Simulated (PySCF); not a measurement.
**Shapes and spin states of ThH2**

All numbers come from PBE0/[Th Stuttgart RSC 1997 with ECP60, H def2-TZVP], scalar-relativistic core potentials, density fitting, no spin–orbit coupling, PySCF.

Relaxations began from a few typed shapes and spin states; open shells are unrestricted. The search is not exhaustive: other isomers or separated fragments can lie lower, and high-lying points may rest on an excited occupation.

Question: Order these stationary points by electronic energy, lowest first, in kJ/mol from the lowest minimum.
A. broken-symmetry Ms = 0 (⟨S²⟩ 0.74) C2v: Th–H 2.001 Å (×2); H–Th–H 70.6°
B. singlet (closed shell, unstable to spin polarisation) C2v: Th–H 2.008 Å (×2); H–Th–H 124.1°
C. singlet (closed shell, unstable to spin polarisation) C2v: Th–H 1.978 Å (×2); H–Th–H 65.4°
D. broken-symmetry Ms = 0 (⟨S²⟩ 0.73) C2v: Th–H 2.027 Å (×2); H–Th–H 121.4°
E. singlet (closed shell, unstable to spin polarisation) D∞h: Th–H 2.076 Å (×2); H–Th–H 180.0°
F. triplet C2v: Th–H 2.046 Å (×2); H–Th–H 114.7°

Answer: D (0.0), F (7.4), B (17.3), A (28.1), C (44.7), E (65.0).

Question: Which of them are minima?

Answer: By energy in kJ/mol, 0.0: minimum; 7.4: minimum; 17.3: minimum of the closed-shell surface only; 28.1: minimum; 44.7: minimum of the closed-shell surface only; 65.0: saddle point, 2 imaginary modes.

For the lowest minimum: the determinant is spin-contaminated (⟨S²⟩ = 0.73, pure value 0.00). The spin densities have lower symmetry than the nuclear frame. With an element this heavy the missing spin–orbit coupling can shift these numbers.

The electron or spin density has lower symmetry than the nuclear frame for the broken-symmetry Ms = 0 (⟨S²⟩ 0.74) C2v at 28.1 kJ/mol.

Time and hardware: 6 timed runs behind this (inputs of 3 atoms) needed 9.9 to 79 s of wall time each (median 40 s), on 2 to 4 threads of various AMD EPYC and Arm Neoverse processors (where recorded). Some hosts were shared with other jobs.
